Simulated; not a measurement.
`C[O][SnH2][NH2]` and `C[O][SnH]([NH2])[O]C` differ in one atom or group.

PBE0-D4/def2-TZVP geometries, multiplicity 1. Each molecule was computed in one conformer, which needn't be the lowest.

Elements past krypton have def2 core potentials.

| property | `C[O][SnH2][NH2]` |
| --- | --- |
| size of the dipole moment (PBE/def2-TZVPP) / D | 2.16 |
| size of the dipole moment (B3LYP/def2-TZVPP) / D | 2.26 |
| HOMO energy (ωB97M-V/def2-TZVPP) / eV | -9.68 |
| LUMO energy (ωB97M-V/def2-TZVPP) / eV | 1.34 |
| LUMO energy (PBE0/def2-TZVPP) / eV | -0.05 |
| HOMO–LUMO gap (PBE0/def2-TZVPP) / eV | 7.25 |

Problem. Give the same properties after the change, and the shifts. (Best estimate.)

Solution. Computed: 
```tsv
property	`C[O][SnH]([NH2])[O]C`	shift
size of the dipole moment (PBE/def2-TZVPP) / D	1.41	-0.75
size of the dipole moment (B3LYP/def2-TZVPP) / D	1.51	-0.75
HOMO energy (ωB97M-V/def2-TZVPP) / eV	-9.93	-0.25
LUMO energy (ωB97M-V/def2-TZVPP) / eV	1.37	0.03
LUMO energy (PBE0/def2-TZVPP) / eV	-0.39	-0.34
HOMO–LUMO gap (PBE0/def2-TZVPP) / eV	7.16	-0.09
```

With PBE0 the HOMO falls by 0.26 eV and the LUMO falls by 0.34 eV, so the gap narrows by about 0.08 eV. PBE moves the HOMO by -0.20 eV and ωB97M-V by -0.25 eV. Dipoles are sizes alone; their direction can turn.

B3LYP here is the variant with VWN-RPA as its local correlation; programs differ in this.

Positive LUMOs are unbound, so they and the gaps depend on the basis.

Wall times of runs on species here (11 to 15 atoms): PBE0-D4/def2-TZVPP single point (2 runs), 2.6 to 6 s each on 2 to 4 threads, plus one NVIDIA H100 GPU for one of the runs; PBE0-D4/def2-TZVP vibrational analysis, 2.2 min on 4 threads. They ran on AMD EPYC 7R13 or Arm Neoverse V2. The hosts and some GPUs were shared, so the times are rough. The program was a development build.
